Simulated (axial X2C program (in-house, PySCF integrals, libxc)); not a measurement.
# AcO: cheaper levels and CCSD(T), with spin–orbit coupling

Calculated with an axial X2C code built on PySCF integrals. Two-component (2c) means X2C with spin–orbit coupling and atomic mean-field two-electron Coulomb and Gaunt terms. Basis: Ac dyall-cv3z [15s17p12d7f3g], O dyall-av3z [7s6p3d2f] (cores contracted in-house); Gaussian nuclei, density fitting, unrestricted open shells. Masses: Ac 227.028 u, O 15.995 u.

State: Ω = 1/2 (⟨Sz⟩ = 0.50, ⟨Lz⟩ = 0.00 at HF); fragments Ac + O.

```
level  Re (Å)  ωe (cm⁻¹)  De (eV)
 PBE0   1.940      788.8     7.12
   HF   1.937      811.5     4.04
 CCSD   1.953      778.4     6.65
B3LYP   1.959      762.8     7.04
 BP86   1.965      745.5     7.61
  PBE   1.961      750.1     7.68
```

Correlated methods: 17 electrons correlated (number of frozen shells: Ac 5 s, 4 p, 3 d, 1 f; O 1 s), 335 virtual spin orbitals or spinors in MP2, 140 natural virtuals in coupled cluster.

CCSD(T), same Hamiltonian and basis:

Re = 1.965 Å, ωe = 753.1 cm⁻¹, De = 6.90 eV; T1 = 0.023 (Lee–Taylor normalisation).

Task: Give the differences from CCSD(T) in the columns below.

Result: 

```csv
level,ΔRe (Å),Δωe (cm⁻¹),ΔDe (eV)
PBE0,-0.025,36,0.22
HF,-0.028,58,-2.86
CCSD,-0.012,25,-0.25
B3LYP,-0.006,10,0.14
BP86,0.000,-8,0.71
PBE,-0.004,-3,0.78
```

Occupations by symmetry block were frozen at the best pattern of an incomplete PBE0 search. De is counted from the lowest determinant-based energies of the atoms at the same level, without counterpoise correction. Density functionals use the spin component along the axis (collinear). CCSD and (T) use frozen natural virtuals with an MP2 correction for the truncation; (T) itself is uncorrected, so its De runs slightly low. The 2c atoms are single determinants rather than J levels; their spin–orbit lowering is only partly caught, and De is too large by that part. This holds for PBE0, B3LYP, BP86, PBE. Without a current term, density functionals place determinants with orbital angular momentum somewhat too high. Some points did not converge and are left out. The stretched end of a curve changes character and is left out.

Time and hardware: 6 timed runs behind this (inputs of 2 atoms) took 7.4 s to 3.1 min of wall time each (median 20 s), on 2 threads of Arm Neoverse V2. The hosts were shared with other jobs.
